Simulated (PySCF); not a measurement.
The PySCF input:
```python
from pyscf import gto, scf, dft

mol = gto.Mole()
mol.atom = '''
    C    -0.10972354   -0.15634997    1.26440068
    N     0.10982201    0.48479466    0.05186353
    C    -0.00538562   -0.28027714   -1.16365005
    H     0.06635704    0.43135103    2.14529827
    H    -0.90801326   -0.87495642    1.27945416
    H     0.91108639    1.10326556    0.06436137
    H     0.81807734   -0.99357777   -1.30516267
    H    -0.02617055    0.40042004   -2.01496601
    H    -0.93943611   -0.84030228   -1.13653354
'''
mol.basis = 'def2-tzvp'
mol.spin = 1
mol.verbose = 4
mol.build()

mf = dft.UKS(mol)
mf.xc = 'm06'
mf = mf.density_fit(auxbasis='def2-universal-jkfit')
mf.kernel()
mf.analyze()
```

Q: What is the computed total energy (DF-M06/def2-TZVP (PySCF))?

A: -134.4517 Eh

Q: Give the HOMO energy at the level DF-M06/def2-TZVP.

A: -4.17 eV

Q: What <S^2> does DF-M06/def2-TZVP give?

A: 0.754

Q: Predict the nuclear repulsion energy from DF-M06/def2-TZVP.

A: 78.0554 Eh

These values belong to the state on which the SCF converged, which isn't shown to be the lowest.
